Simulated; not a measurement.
Valence configurations of Lv (all share [Rn]). Method: scalar-relativistic Kohn-Sham, r2SCAN, spin-polarised, spherical densities, finite nucleus; open shells are filled with parallel spins first (spin-orbit coupling, left out, can overturn this in heavy ions); meta-GGA in the generalised Kohn-Sham scheme; Fermi nuclear charge, rms radius 6.12 fm (estimated from 0.836 A^(1/3) + 0.57 fm); computed with a radial shooting solver on a logarithmic mesh with Libxc functionals. Energies are relative to 5f14 6d10 7s2 7p4; eigenvalues in eV for spin up.

| valence | E (eV) | moment (Bohr magnetons) | e(5f) | e(6d) | e(7p) | e(7s) |
|---|---|---|---|---|---|---|
| 5f14 6d10 7s2 7p4 | 0.000 | 2 | -127.67 | -27.196 | -6.024 | -22.569 |
| 5f14 6d10 7s1.5 7p4.5 | 8.551 | 2 | -128.88 | -28.332 | -6.399 | -23.495 |
| 5f14 6d10 7s1 7p5 | 17.046 | 2 | -130.07 | -29.444 | -6.770 | -24.401 |
| 5f14 6d9 7s2 7p5 | 23.405 | 2 | -132.61 | -30.995 | -6.713 | -24.757 |
| 5f14 6d9 7s1 7p6 | 41.117 | 2 | -134.90 | -33.122 | -7.411 | -26.471 |
| 5f14 6d8 7s2 7p6 | 48.258 | 2 | -137.44 | -34.674 | -7.345 | -26.814 |
| 5f13.5 6d10 7s2 7p4.5 | 62.912 | 2 | -134.15 | -29.688 | -6.389 | -23.782 |
| 5f13 6d10 7s2 7p5 | 128.34 | 2 | -140.64 | -32.172 | -6.732 | -24.959 |
| 5f13 6d10 7s1 7p6 | 146.68 | 2 | -142.94 | -34.309 | -7.430 | -26.682 |
| 5f12 6d10 7s2 7p6 | 266.88 | 2 | -153.68 | -37.151 | -7.394 | -27.256 |

A standard periodic table (an extrapolation for this element) lists [Rn] 5f14 6d10 7s2 7p4 as the ground configuration; this level of theory agrees among the configurations tried. The energies are those of spherical high-spin densities, not of single terms.

Cost: 10 timed runs behind this needed 0.28 to 0.35 s of wall time each (median 0.3 s), on one thread (processor not recorded).
